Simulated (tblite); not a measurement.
Species: C6H4F3P.
Atom-mapped SMILES: `[F:1][C:2]([F:3])([F:4])[c:5]1[cH:6][cH:7][p:8][cH:9][cH:10]1` (hydrogens: H11 on C6; H12 on C7; H13 on C9; H14 on C10)

Computed with GFN2-xTB (tblite), gas phase: Langevin dynamics at 200 K from the optimised GFN2-xTB geometry, time step 0.5 fs, friction 0.01 fs⁻¹, 2000 steps. Over the second half of the run the saved frames average 178 K.

The optimised geometry, where the run starts:
```
atom  x, y, z in Å
F1      2.330    1.087   -0.948
C2      1.916    0.251    0.023
F3      2.628   -0.875   -0.119
F4      2.322    0.809    1.183
C5      0.430    0.034   -0.007
C6     -0.080   -1.257    0.054
C7     -1.431   -1.525    0.047
P8     -2.697   -0.340   -0.032
C9     -1.747    1.112   -0.091
C10    -0.373    1.168   -0.073
H11     0.617   -2.082    0.106
H12    -1.740   -2.561    0.096
H13    -2.291    2.046   -0.144
H14     0.116    2.132   -0.117
```

t = 50 fs, T = 149 K, E(pot) 0.220 eV above the start
```
atom  x, y, z in Å  |  force x, y, z in eV/Å
F1      2.175    1.124   -0.949    0.498  -0.217  -0.478
C2      1.856    0.236   -0.004   -0.493  -0.004   0.581
F3      2.660   -0.832   -0.067   -0.184   0.185  -0.343
F4      2.194    0.864    1.153   -0.071  -0.140   0.091
C5      0.368   -0.050   -0.039    0.167   0.588  -0.113
C6     -0.179   -1.305    0.026   -0.455  -0.633   0.373
C7     -1.568   -1.456    0.156    0.908  -1.092  -0.017
P8     -2.801   -0.267    0.055    0.429   0.603  -0.003
C9     -1.784    1.165   -0.140    0.296  -1.056   0.013
C10    -0.405    1.123   -0.126   -0.381  -0.571   0.046
H11     0.469   -2.201    0.038   -0.449   0.666   0.055
H12    -1.871   -2.493    0.335   -0.178   0.328  -0.191
H13    -2.328    2.074   -0.280    0.097   0.508   0.017
H14     0.209    1.991   -0.201   -0.186   0.836  -0.033
```

t = 225 fs, T = 232 K, E(pot) 0.370 eV above the start
```
atom  x, y, z in Å  |  force x, y, z in eV/Å
F1      1.857    0.769   -1.262    0.401  -0.267   0.153
C2      1.782    0.149   -0.060   -0.126  -0.984  -0.129
F3      2.634   -0.907   -0.064   -0.183   0.653  -0.131
F4      2.200    1.022    0.845    0.755   0.279   0.302
C5      0.359   -0.230    0.214    0.828  -0.106  -0.268
C6     -0.115   -1.509    0.271   -0.604  -1.244   0.190
C7     -1.494   -1.745    0.296    1.370  -0.572   0.117
P8     -2.684   -0.513    0.157   -1.146  -0.067   0.320
C9     -1.774    0.965    0.331   -0.182  -0.760  -0.589
C10    -0.406    0.904    0.288   -0.669   1.587   0.099
H11     0.558   -2.385    0.311   -0.274   0.745  -0.122
H12    -1.737   -2.812    0.385   -0.429   0.622  -0.193
H13    -2.351    1.887    0.266    0.440  -0.178   0.232
H14     0.163    1.823    0.284   -0.180   0.291   0.019
```

t = 325 fs, T = 201 K, E(pot) 0.304 eV above the start
```
atom  x, y, z in Å  |  force x, y, z in eV/Å
F1      2.145    0.569   -1.306   -0.031   0.250  -0.747
C2      1.802    0.023   -0.139   -0.822   0.792   0.245
F3      2.467   -1.078   -0.018    1.001  -1.954  -0.072
F4      2.350    0.834    0.782   -0.315   0.534   0.432
C5      0.315   -0.190    0.014    0.837  -0.221  -0.309
C6     -0.213   -1.462   -0.095    0.889  -1.163  -0.473
C7     -1.524   -1.754    0.014   -2.799   0.131   0.110
P8     -2.805   -0.599    0.458    1.307   0.029  -0.039
C9     -1.798    0.838    0.547   -0.918  -0.943  -0.349
C10    -0.484    0.902    0.192    0.587   1.510   0.613
H11     0.409   -2.320   -0.358    0.275   0.400   0.181
H12    -1.956   -2.749   -0.214    0.746   0.485   0.237
H13    -2.266    1.753    0.799   -0.528   0.650   0.132
H14     0.000    1.894    0.181   -0.228  -0.498   0.039
```

t = 575 fs, T = 147 K, E(pot) 0.348 eV above the start
```
atom  x, y, z in Å  |  force x, y, z in eV/Å
F1      2.026    0.544   -1.337    0.029   1.343  -1.161
C2      1.952    0.165   -0.077   -0.270  -1.828  -0.114
F3      2.747   -0.909   -0.082    0.739  -0.852   0.588
F4      2.546    1.054    0.709   -0.333   0.372   0.065
C5      0.534   -0.242    0.226   -0.131  -0.163   0.919
C6      0.105   -1.584    0.370    0.801   0.729  -0.470
C7     -1.196   -1.937    0.568   -1.094  -0.098  -0.064
P8     -2.561   -0.866    0.822    1.294   0.244  -0.058
C9     -1.654    0.633    0.750   -0.788  -0.511  -0.383
C10    -0.323    0.826    0.402   -1.439  -0.188   0.649
H11     0.811   -2.401    0.252    0.162   0.310  -0.027
H12    -1.475   -2.982    0.514    0.275  -0.103   0.166
H13    -2.353    1.445    0.868    0.405   0.641   0.062
H14     0.004    1.849    0.359    0.349   0.104  -0.172
```

t = 625 fs, T = 258 K, E(pot) 0.185 eV above the start
```
atom  x, y, z in Å  |  force x, y, z in eV/Å
F1      2.032    0.551   -1.374    0.038  -0.234   0.794
C2      1.931    0.139   -0.053    0.174   0.786  -0.706
F3      2.727   -0.911    0.069    0.203  -0.319  -0.074
F4      2.518    1.117    0.669   -0.347  -0.066  -0.129
C5      0.490   -0.128    0.282    1.284   0.775  -0.083
C6      0.136   -1.445    0.401   -0.182  -0.058   0.144
C7     -1.129   -1.845    0.707   -0.425  -1.312   0.426
P8     -2.477   -0.771    0.836   -0.540  -0.198  -0.051
C9     -1.712    0.746    0.509    0.230   0.435   0.600
C10    -0.353    0.959    0.408   -0.451  -0.011  -0.599
H11     0.898   -2.173    0.297    0.534  -0.598  -0.100
H12    -1.245   -2.941    0.904   -0.266   1.072  -0.254
H13    -2.320    1.635    0.572   -0.270   0.001  -0.084
H14     0.027    1.971    0.283    0.018  -0.272   0.116
```

t = 850 fs
```
atom  x, y, z in Å
F1      2.301    0.430   -1.304
C2      2.097    0.068   -0.036
F3      2.815   -1.050    0.200
F4      2.623    1.059    0.759
C5      0.679   -0.201    0.290
C6      0.312   -1.455    0.674
C7     -1.021   -1.702    1.081
P8     -2.350   -0.593    1.177
C9     -1.513    0.833    0.525
C10    -0.180    0.919    0.250
H11     1.019   -2.297    0.808
H12    -1.263   -2.633    1.566
H13    -2.069    1.780    0.470
H14     0.258    1.806   -0.146
```

Q: Estimate the potential energy and the forces of this last frame.

A: 0.280 eV above the start.

```
atom  Fx (eV/Å)  Fy (eV/Å)  Fz (eV/Å)
  F1      0.199      0.094     -0.013
  C2      0.501     -0.169      0.676
  F3      0.539      0.471     -0.240
  F4     -0.133     -0.582     -0.610
  C5     -0.285      0.997     -0.113
  C6     -1.541     -1.310      1.148
  C7      0.514      0.306      0.301
  P8      0.960      0.738     -0.698
  C9     -0.712      0.370      0.563
 C10      0.022     -1.339     -0.390
 H11     -0.410      0.783     -0.364
 H12      0.233     -0.444     -0.272
 H13      0.039     -0.551     -0.019
 H14      0.073      0.636      0.031
```

The bond farthest from its length at the start is P8–C9 (1.777 against 1.737 Å), and half the difference of its two atoms' forces along it is -0.77 eV/Å (positive lengthens). The largest atomic force is 2.33 eV/Å.

The cost below is that of the whole dynamics run. The run took 45 s wall on one thread, Intel Xeon at 2.50 GHz (x86_64) (shared host), and the process peaked at 0.18 GiB of memory.
